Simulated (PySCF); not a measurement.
PySCF input for Si(OH)4 cation (H₄O₄Si), SMILES [Si](O)(O)(O)O (connectivity only; charge and spin as stated), charge +1, multiplicity 2, M06-2X/def2-TZVP. Geometry optimised at ωB97X-D3(BJ)/def2-SVP. The multiplicity is an assumed one; no other spin state was optimised. The isomer is the one that the SMILES or the coordinates give; other isomers of the formula were not compared. Other conformers were not sampled.

```python
import numpy as np
from pyscf import gto, scf, dft, lo
from pyscf.data import radii
from pyscf.prop.polarizability import uks as pol

mol = gto.M(
    atom='''
    O    -1.09284154    0.15559831    1.11140881
    Si   -0.00000000    0.00000001   -0.18693652
    O     0.14772521    1.40599788   -0.92218418
    O    -0.14772521   -1.40599786   -0.92218423
    O     1.09284155   -0.15559835    1.11140879
    H    -1.17442537    1.01976824    1.56547558
    H     0.55062183    1.62795155   -1.77071667
    H    -0.55062184   -1.62795149   -1.77071673
    H     1.17442538   -1.01976831    1.56547553
    ''',
    basis='def2-TZVP',
    charge=1,
    spin=1,
    max_memory=1600,
    verbose=4,
)
mf = dft.UKS(mol, xc='m06-2x').density_fit(auxbasis='def2-universal-jkfit')
mf.grids.level = 4
mf.conv_tol = 1e-10
mf.max_cycle = 100
mf.kernel()
fine, coarse = mf.grids, dft.Grids(mol).set(level=1).build(with_non0tab=True)
for _ in range(3):  # follow internal instabilities
    mf.grids = coarse
    mo, _, stable, _ = mf.stability(return_status=True, nroots=4)
    mf.grids = fine
    if stable:
        break
    mf.kernel(mf.make_rdm1(mo, mf.mo_occ))
mf.analyze()

# [left out here: the lines that compute and print the populations, bond orders and multipoles]
```

Program output:

```
PySCF version 2.14.0

[INPUT] verbose = 4
[INPUT] num. atoms = 9
[INPUT] num. electrons = 49
[INPUT] charge = 1
[INPUT] spin (= nelec alpha-beta = 2S) = 1
[INPUT] symmetry False subgroup None
[INPUT] Mole.unit = angstrom
[INPUT] Symbol           X                Y                Z      unit          X                Y                Z       unit  Magmom
[INPUT]  1 O     -1.092841540000   0.155598310000   1.111408810000 AA   -2.065171208148   0.294038191345   2.100258263329 Bohr   0.0
[INPUT]  2 Si     0.000000000000   0.000000010000  -0.186936520000 AA    0.000000000000   0.000000018897  -0.353258825479 Bohr   0.0
[INPUT]  3 O      0.147725210000   1.405997880000  -0.922184180000 AA    0.279160188594   2.656950924919  -1.742675536607 Bohr   0.0
[INPUT]  4 O     -0.147725210000  -1.405997860000  -0.922184230000 AA   -0.279160188594  -2.656950887125  -1.742675631093 Bohr   0.0
[INPUT]  5 O      1.092841550000  -0.155598350000   1.111408790000 AA    2.065171227045  -0.294038266934   2.100258225534 Bohr   0.0
[INPUT]  6 H     -1.174425370000   1.019768240000   1.565475580000 AA   -2.219342303041   1.927082684130   2.958320100895 Bohr   0.0
[INPUT]  7 H      0.550621830000   1.627951550000  -1.770716670000 AA    1.040524456907   3.076382573561  -3.346169550502 Bohr   0.0
[INPUT]  8 H     -0.550621840000  -1.627951490000  -1.770716730000 AA   -1.040524475804  -3.076382460178  -3.346169663885 Bohr   0.0
[INPUT]  9 H      1.174425380000  -1.019768310000   1.565475530000 AA    2.219342321938  -1.927082816411   2.958320006408 Bohr   0.0

nuclear repulsion = 268.154396915272
number of shells = 73
number of NR pGTOs = 279
number of NR cGTOs = 185
basis = def2-TZVP
ecp = {}


******** <class 'pyscf.df.df_jk.DFUKS'> ********
method = DFUKS
initial guess = minao
damping factor = 0
level_shift factor = 0
DIIS = <class 'pyscf.scf.diis.CDIIS'>
diis_start_cycle = 1
diis_space = 8
diis_damp = 0
SCF conv_tol = 1e-10
SCF conv_tol_grad = None
SCF max_cycles = 100
direct_scf = False
[...]
spin_pop of  5 H 2py      -0.00005
spin_pop of  5 H 2pz      -0.00000
spin_pop of  6 H 1s       -0.00044
spin_pop of  6 H 2s       -0.00004
spin_pop of  6 H 3s       -0.00000
spin_pop of  6 H 2px       0.00000
spin_pop of  6 H 2py      -0.00000
spin_pop of  6 H 2pz      -0.00000
spin_pop of  7 H 1s       -0.00044
spin_pop of  7 H 2s       -0.00004
spin_pop of  7 H 3s       -0.00000
spin_pop of  7 H 2px       0.00000
spin_pop of  7 H 2py      -0.00000
spin_pop of  7 H 2pz      -0.00000
spin_pop of  8 H 1s       -0.01459
spin_pop of  8 H 2s       -0.00011
spin_pop of  8 H 3s        0.00009
spin_pop of  8 H 2px       0.00020
spin_pop of  8 H 2py      -0.00005
spin_pop of  8 H 2pz      -0.00000
 ** Mulliken Spin Density (per atom)  **
spin density of  0 O =      0.53456
spin density of  1 Si =     -0.04230
spin density of  2 O =      0.00153
spin density of  3 O =      0.00153
spin density of  4 O =      0.53456
spin density of  5 H =     -0.01446
spin density of  6 H =     -0.00048
spin density of  7 H =     -0.00048
spin density of  8 H =     -0.01446
 ** Mulliken pop alpha/beta on meta-lowdin orthogonal AOs **
 ** Mulliken pop       alpha | beta **
pop of  0 O 1s        0.99999 | 0.99999
pop of  0 O 2s        0.84151 | 0.83338
pop of  0 O 3s        0.00120 | 0.00128
pop of  0 O 4s        0.00036 | 0.00045
pop of  0 O 5s        0.00004 | 0.00004
pop of  0 O 2px       0.95247 | 0.51574
pop of  0 O 2py       0.82972 | 0.81062
pop of  0 O 2pz       0.86386 | 0.79134
pop of  0 O 3px       0.00084 | 0.00164
pop of  0 O 3py       0.00147 | 0.00152
pop of  0 O 3pz       0.00135 | 0.00180
pop of  0 O 4px       0.00047 | 0.00061
pop of  0 O 4py       0.00038 | 0.00044
pop of  0 O 4pz       0.00068 | 0.00081
pop of  0 O 3dxy      0.00097 | 0.00065
pop of  0 O 3dyz      0.00118 | 0.00107
pop of  0 O 3dz^2     0.00092 | 0.00126
pop of  0 O 3dxz      0.00157 | 0.00151
pop of  0 O 3dx2-y2    0.00203 | 0.00223
pop of  0 O 4dxy      0.00010 | 0.00010
pop of  0 O 4dyz      0.00009 | 0.00008
pop of  0 O 4dz^2     0.00015 | 0.00021
pop of  0 O 4dxz      0.00026 | 0.00023
pop of  0 O 4dx2-y2    0.00015 | 0.00021
pop of  0 O 4f-3      0.00005 | 0.00006
pop of  0 O 4f-2      0.00006 | 0.00006
pop of  0 O 4f-1      0.00005 | 0.00005
pop of  0 O 4f+0      0.00008 | 0.00007
pop of  0 O 4f+1      0.00009 | 0.00013
pop of  0 O 4f+2      0.00021 | 0.00020
pop of  0 O 4f+3      0.00002 | 0.00002
pop of  1 Si 1s        0.99999 | 0.99999
pop of  1 Si 2s        0.99982 | 0.99982
pop of  1 Si 3s        0.31999 | 0.32805
pop of  1 Si 4s        0.00385 | 0.00390
pop of  1 Si 5s        0.00031 | 0.00030
pop of  1 Si 2px       0.99996 | 0.99996
pop of  1 Si 2py       0.99997 | 0.99997
pop of  1 Si 2pz       0.99997 | 0.99997
pop of  1 Si 3px       0.23127 | 0.23802
pop of  1 Si 3py       0.24676 | 0.25063
pop of  1 Si 3pz       0.24663 | 0.26316
pop of  1 Si 4px       0.00482 | 0.00509
pop of  1 Si 4py       0.00526 | 0.00523
pop of  1 Si 4pz       0.00392 | 0.00399
pop of  1 Si 5px       0.00097 | 0.00085
pop of  1 Si 5py       0.00212 | 0.00213
pop of  1 Si 5pz       0.00151 | 0.00144
pop of  1 Si 6px       0.00004 | 0.00004
pop of  1 Si 6py       0.00016 | 0.00016
pop of  1 Si 6pz       0.00008 | 0.00008
pop of  1 Si 3dxy      0.00933 | 0.00988
pop of  1 Si 3dyz      0.00691 | 0.00734
pop of  1 Si 3dz^2     0.00625 | 0.01091
pop of  1 Si 3dxz      0.00777 | 0.00817
pop of  1 Si 3dx2-y2    0.00443 | 0.00575
pop of  1 Si 4dxy      0.00192 | 0.00188
pop of  1 Si 4dyz      0.00273 | 0.00270
pop of  1 Si 4dz^2     0.00177 | 0.00149
pop of  1 Si 4dxz      0.00249 | 0.00233
pop of  1 Si 4dx2-y2    0.00201 | 0.00205
pop of  1 Si 4f-3      0.00043 | 0.00038
pop of  1 Si 4f-2      0.00104 | 0.00113
pop of  1 Si 4f-1      0.00107 | 0.00108
pop of  1 Si 4f+0      0.00023 | 0.00037
pop of  1 Si 4f+1      0.00056 | 0.00034
pop of  1 Si 4f+2      0.00096 | 0.00116
pop of  1 Si 4f+3      0.00044 | 0.00031
pop of  2 O 1s        0.99999 | 0.99999
pop of  2 O 2s        0.79422 | 0.79483
pop of  2 O 3s        0.00091 | 0.00098
pop of  2 O 4s        0.00051 | 0.00052
pop of  2 O 5s        0.00004 | 0.00005
pop of  2 O 2px       0.90163 | 0.89863
pop of  2 O 2py       0.85565 | 0.85602
pop of  2 O 2pz       0.79367 | 0.79368
pop of  2 O 3px       0.00164 | 0.00172
pop of  2 O 3py       0.00145 | 0.00149
pop of  2 O 3pz       0.00174 | 0.00184
pop of  2 O 4px       0.00043 | 0.00043
pop of  2 O 4py       0.00106 | 0.00109
pop of  2 O 4pz       0.00060 | 0.00062
pop of  2 O 3dxy      0.00135 | 0.00136
pop of  2 O 3dyz      0.00138 | 0.00140
pop of  2 O 3dz^2     0.00105 | 0.00106
pop of  2 O 3dxz      0.00085 | 0.00086
pop of  2 O 3dx2-y2    0.00186 | 0.00190
pop of  2 O 4dxy      0.00019 | 0.00020
pop of  2 O 4dyz      0.00020 | 0.00021
pop of  2 O 4dz^2     0.00007 | 0.00007
pop of  2 O 4dxz      0.00005 | 0.00006
pop of  2 O 4dx2-y2    0.00022 | 0.00024
pop of  2 O 4f-3      0.00008 | 0.00008
pop of  2 O 4f-2      0.00013 | 0.00013
pop of  2 O 4f-1      0.00016 | 0.00016
pop of  2 O 4f+0      0.00013 | 0.00013
pop of  2 O 4f+1      0.00020 | 0.00019
pop of  2 O 4f+2      0.00018 | 0.00018
pop of  2 O 4f+3      0.00005 | 0.00005
pop of  3 O 1s        0.99999 | 0.99999
pop of  3 O 2s        0.79422 | 0.79483
pop of  3 O 3s        0.00091 | 0.00098
pop of  3 O 4s        0.00051 | 0.00052
pop of  3 O 5s        0.00004 | 0.00005
pop of  3 O 2px       0.90163 | 0.89863
pop of  3 O 2py       0.85565 | 0.85602
pop of  3 O 2pz       0.79367 | 0.79368
pop of  3 O 3px       0.00164 | 0.00172
pop of  3 O 3py       0.00145 | 0.00149
pop of  3 O 3pz       0.00174 | 0.00184
pop of  3 O 4px       0.00043 | 0.00043
pop of  3 O 4py       0.00106 | 0.00109
pop of  3 O 4pz       0.00060 | 0.00062
pop of  3 O 3dxy      0.00135 | 0.00136
pop of  3 O 3dyz      0.00138 | 0.00140
pop of  3 O 3dz^2     0.00105 | 0.00106
pop of  3 O 3dxz      0.00085 | 0.00086
pop of  3 O 3dx2-y2    0.00186 | 0.00190
pop of  3 O 4dxy      0.00019 | 0.00020
pop of  3 O 4dyz      0.00020 | 0.00021
pop of  3 O 4dz^2     0.00007 | 0.00007
pop of  3 O 4dxz      0.00005 | 0.00006
pop of  3 O 4dx2-y2    0.00022 | 0.00024
pop of  3 O 4f-3      0.00008 | 0.00008
pop of  3 O 4f-2      0.00013 | 0.00013
pop of  3 O 4f-1      0.00016 | 0.00016
pop of  3 O 4f+0      0.00013 | 0.00013
pop of  3 O 4f+1      0.00020 | 0.00019
pop of  3 O 4f+2      0.00018 | 0.00018
pop of  3 O 4f+3      0.00005 | 0.00005
pop of  4 O 1s        0.99999 | 0.99999
pop of  4 O 2s        0.84151 | 0.83338
pop of  4 O 3s        0.00120 | 0.00128
pop of  4 O 4s        0.00036 | 0.00045
pop of  4 O 5s        0.00004 | 0.00004
pop of  4 O 2px       0.95247 | 0.51574
pop of  4 O 2py       0.82972 | 0.81062
pop of  4 O 2pz       0.86386 | 0.79134
pop of  4 O 3px       0.00084 | 0.00164
pop of  4 O 3py       0.00147 | 0.00152
pop of  4 O 3pz       0.00135 | 0.00180
pop of  4 O 4px       0.00047 | 0.00061
pop of  4 O 4py       0.00038 | 0.00044
pop of  4 O 4pz       0.00068 | 0.00081
pop of  4 O 3dxy      0.00097 | 0.00065
pop of  4 O 3dyz      0.00118 | 0.00107
pop of  4 O 3dz^2     0.00092 | 0.00126
pop of  4 O 3dxz      0.00157 | 0.00151
pop of  4 O 3dx2-y2    0.00203 | 0.00223
pop of  4 O 4dxy      0.00010 | 0.00010
pop of  4 O 4dyz      0.00009 | 0.00008
pop of  4 O 4dz^2     0.00015 | 0.00021
pop of  4 O 4dxz      0.00026 | 0.00023
pop of  4 O 4dx2-y2    0.00015 | 0.00021
pop of  4 O 4f-3      0.00005 | 0.00006
pop of  4 O 4f-2      0.00006 | 0.00006
pop of  4 O 4f-1      0.00005 | 0.00005
pop of  4 O 4f+0      0.00008 | 0.00007
pop of  4 O 4f+1      0.00009 | 0.00013
pop of  4 O 4f+2      0.00021 | 0.00020
pop of  4 O 4f+3      0.00002 | 0.00002
pop of  5 H 1s        0.27291 | 0.28750
pop of  5 H 2s        0.00456 | 0.00468
pop of  5 H 3s        0.00350 | 0.00342
pop of  5 H 2px       0.00054 | 0.00034
pop of  5 H 2py       0.00040 | 0.00045
pop of  5 H 2pz       0.00048 | 0.00048
pop of  6 H 1s        0.28590 | 0.28634
pop of  6 H 2s        0.00397 | 0.00401
pop of  6 H 3s        0.00344 | 0.00345
pop of  6 H 2px       0.00049 | 0.00049
pop of  6 H 2py       0.00051 | 0.00051
pop of  6 H 2pz       0.00040 | 0.00040
pop of  7 H 1s        0.28590 | 0.28634
pop of  7 H 2s        0.00397 | 0.00401
pop of  7 H 3s        0.00344 | 0.00345
pop of  7 H 2px       0.00049 | 0.00049
pop of  7 H 2py       0.00051 | 0.00051
pop of  7 H 2pz       0.00040 | 0.00040
pop of  8 H 1s        0.27291 | 0.28750
pop of  8 H 2s        0.00456 | 0.00468
pop of  8 H 3s        0.00350 | 0.00342
pop of  8 H 2px       0.00054 | 0.00034
pop of  8 H 2py       0.00040 | 0.00045
pop of  8 H 2pz       0.00048 | 0.00048
In total            25.00000 | 24.00000
 [note: PySCF takes these on meta-Lowdin orbitals]
 ** Mulliken atomic charges   ( Nelec_alpha | Nelec_beta ) **
charge of  0O =     -0.47012  (     4.50234      3.96778 )
charge of  1Si =      1.72222  (     6.11774      6.16004 )
charge of  2O =     -0.72185  (     4.36169      4.36016 )
charge of  3O =     -0.72185  (     4.36169      4.36016 )
charge of  4O =     -0.47011  (     4.50234      3.96778 )
charge of  5H =      0.42076  (     0.28239      0.29685 )
charge of  6H =      0.41010  (     0.29471      0.29519 )
charge of  7H =      0.41010  (     0.29471      0.29519 )
charge of  8H =      0.42076  (     0.28239      0.29685 )

WARN: System has nonzero charge 1; the dipole moment is origin-dependent.
Location of origin: [0. 0. 0.]

Dipole moment(X, Y, Z, Debye):  0.00000,  0.00000, -0.68490
Mulliken charges [-0.2729  0.8574 -0.4697 -0.4697 -0.2729  0.4147  0.3991  0.3991  0.4147] spin [ 5.465e-01 -6.930e-02  3.500e-03  3.500e-03  5.465e-01 -1.500e-02
 -4.000e-04 -4.000e-04 -1.500e-02]
lowdin charges [ 0.141  -0.1983 -0.0075 -0.0075  0.141   0.2402  0.2254  0.2254  0.2402] spin [ 5.058e-01 -1.820e-02  1.900e-03  1.900e-03  5.058e-01  1.700e-03
 -3.000e-04 -3.000e-04  1.700e-03]
meta_lowdin charges [-0.4701  1.7222 -0.7219 -0.7219 -0.4701  0.4208  0.4101  0.4101  0.4208] spin [ 5.346e-01 -4.230e-02  1.500e-03  1.500e-03  5.346e-01 -1.450e-02
 -5.000e-04 -5.000e-04 -1.450e-02]
bond order O1-Si2: Mayer 0.989, Wiberg (Lowdin) 1.377
bond order Si2-O3: Mayer 1.382, Wiberg (Lowdin) 1.847
bond order Si2-O4: Mayer 1.382, Wiberg (Lowdin) 1.847
bond order O1-O5: Mayer 0.351, Wiberg (Lowdin) 0.428
bond order Si2-O5: Mayer 0.989, Wiberg (Lowdin) 1.377
bond order O1-H6: Mayer 0.808, Wiberg (Lowdin) 0.973
bond order Si2-H7: Mayer 0.035, Wiberg (Lowdin) 0.103
bond order O3-H7: Mayer 0.821, Wiberg (Lowdin) 0.981
bond order Si2-H8: Mayer 0.035, Wiberg (Lowdin) 0.103
bond order O4-H8: Mayer 0.821, Wiberg (Lowdin) 0.981
bond order O5-H9: Mayer 0.808, Wiberg (Lowdin) 0.973
dipole / D [ 0.      0.     -0.6849] traceless quadrupole (Buckingham) / D A [[-6.6208 -3.1051  0.    ]
 [-3.1051 -4.5976 -0.    ]
 [ 0.     -0.     11.2184]]
ESP charges [-0.4254  1.2029 -0.6627 -0.6627 -0.4254  0.4946  0.4921  0.4921  0.4946]
Isotropic polarizability 40.7379237371
Polarizability anisotropy 19.5303847019
 [note: both in bohr^3; PySCF takes this anisotropy from the diagonal elements only (53.72, 35.10, 33.39). The tensor also has xy = -5.92 in this frame, so the full, rotation-invariant anisotropy is larger]
```

The run converged.

Cost: very roughly 13 core-minutes.
